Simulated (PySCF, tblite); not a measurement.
Isomers of C7H8N2O, one GFN2-xTB conformer each. Single-point energies are computed at PBE0/pcSseg-1 (PySCF, gas phase, no added dispersion term), electronic only.

| SMILES | GFN2-xTB relative energy (kcal/mol) |
| --- | --- |
| CC(=O)c1ccnnc1C | 3.2 |
| C[C@@H]1C=C(C#N)CN1C=O | 0.0 |

Conformers: `[CH3:1][C:2](=[O:3])[c:4]1[cH:5][cH:6][n:7][n:8][c:9]1[CH3:10]` with C1–C2–C4–C5 32°; `[CH3:1][C@@H:2]1[CH:3]=[C:4]([C:5]#[N:6])[CH2:7][N:8]1[CH:9]=[O:10]` with C7–N8–C9–O10 177°.

Question: What does PBE0/pcSseg-1 give for the same structures?

Answer: 
```json
{"SMILES": "C[C@@H]1C=C(C#N)CN1C=O", "PBE0/pcSseg-1 E (Eh)": "-455.68449", "PBE0/pcSseg-1 (kcal/mol)": "0.0", "GFN2-xTB (kcal/mol)": "0.0", "point group": "C1"}
{"SMILES": "CC(=O)c1ccnnc1C", "PBE0/pcSseg-1 E (Eh)": "-455.66748", "PBE0/pcSseg-1 (kcal/mol)": "10.7", "GFN2-xTB (kcal/mol)": "3.2", "point group": "C1"}
```

Both levels put the same isomer lowest. As drawn, the lower has a C≡N group, a C(=O)–N unit and a C=C bond outside aromatic rings, which the higher lacks; the higher has an aromatic ring and an N–N linkage, which the lower lacks.

Question: Which frontier levels, dipoles and rotational constants go with these structures?

Answer: 
```tsv
SMILES	HOMO (eV, PBE0/pcSseg-1)	LUMO (eV)	dipole (D)	A, B, C (MHz)
C[C@@H]1C=C(C#N)CN1C=O	-7.48	-1.77	0.92	3211, 819.0, 688.4
CC(=O)c1ccnnc1C	-6.75	-2.38	4.33	2292, 1200, 823.0
```

Question: What happens when harmonic zero-point energies from GFN2-xTB frequencies are added?

Answer: 
```
                SMILES  ZPE (kcal/mol)  electronic (kcal/mol)  with ZPE (kcal/mol)
C[C@@H]1C=C(C#N)CN1C=O            86.4                    0.0                  0.0
       CC(=O)c1ccnnc1C            85.8                   10.7                 10.1
```

The zero-point energies span 0.6 kcal/mol. The order is unchanged.

Cost: of two of the runs behind this (PBE0/pcSseg-1 NMR shielding; inputs of 18 atoms), the shorter needed 36 s of wall time and the longer 1.7 min, on one thread (processor not recorded).
